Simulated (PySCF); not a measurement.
In(H)2(Cl)(NH3) (ClH5InN), SMILES N.[Cl][InH2] (of its parts, which are bonded in the computed structure), neutral, multiplicity 1.

Geometry optimised at B3LYP-D3(BJ)/def2-SVP. The def2 effective core potentials stand for the cores of In; spin–orbit coupling is left out.

These are ωB97X/def2-TZVPD in PySCF values and carry that method's errors.

Symmetry labels are those of the subgroup Cs that the program uses (full group Cs).

Computed valence orbital energies around the gap with their symmetry:
```tsv
orbital	symmetry	energy (eV)
HOMO−7	A"	-17.63
HOMO−6	A'	-17.57
HOMO−5	A'	-15.09
HOMO−4	A'	-12.28
HOMO−3	A"	-11.13
HOMO−2	A'	-10.86
HOMO−1	A'	-10.44
HOMO	A"	-9.99
LUMO	A'	0.84
LUMO+1	A'	1.45
LUMO+2	A'	1.66
LUMO+3	A'	2.02
```
